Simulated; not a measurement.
```yaml
crystal:
  periodic: [false, false, false]
  atoms:
    - {symbol: C, position_ang: [-0.010851, 0.546962, -1.063692]}
    - {symbol: Si, position_ang: [0.337289, -0.681057, 0.282812]}
    - {symbol: Cl, position_ang: [2.170595, -0.219958, 1.105458]}
    - {symbol: Se, position_ang: [-1.300056, -0.734464, 1.854744]}
    - {symbol: H, position_ang: [-0.957305, 0.307650, -1.553188]}
    - {symbol: H, position_ang: [-0.075853, 1.557094, -0.653993]}
    - {symbol: H, position_ang: [0.790213, 0.528178, -1.806394]}
    - {symbol: H, position_ang: [-1.279404, 1.024774, 2.077385]}
    - {symbol: H, position_ang: [-1.279404, 0.724774, 2.027385]}
basis:
  gaussian: {orbitals: def2-SVPD}
total_charge: -1
magnetization: {spin_polarized: true, initial_magnetization: 1}
hamiltonian: {xc: {name: B97}}
```

```sh
$ dft run in.yaml --threads 4 --pin off --events-out ev --progress --plain --max-ram 10444MiB
```

Output, abridged:

```
Functional definition: B97
1463 factors; integrals over basis functions are off by at most 1.1e-3 eV
mean field evaluation 1: about -86827.9514 eV, gradient 2.6e1 eV
mean field evaluation 2: about -86821.9723 eV, gradient 3.9e1 eV
mean field evaluation 4: about -86832.1878 eV, gradient 4.3e0 eV
mean field evaluation 8: about -86832.3355 eV, gradient 2.5e-1 eV
mean field evaluation 16: about -86832.3363 eV, gradient 5.3e-4 eV
mean field -86832.33628041 eV, -3191.0295012336 hartree, gradient 5.0e-5 eV, S^2 0.758208; 0 other end points of the search recorded, 0 dependent functions left out
reference -86832.33631514 eV, -3191.0295025098 hartree; 39, 38 occupied and 113, 114 virtual orbitals, 1463 factors
Total energy: -86832.33631514 eV, -3191.0295025098 hartree
```

In this input one atom was put on top of another. Self-consistency was reached. The result belongs to that input, not to the molecule as meant.
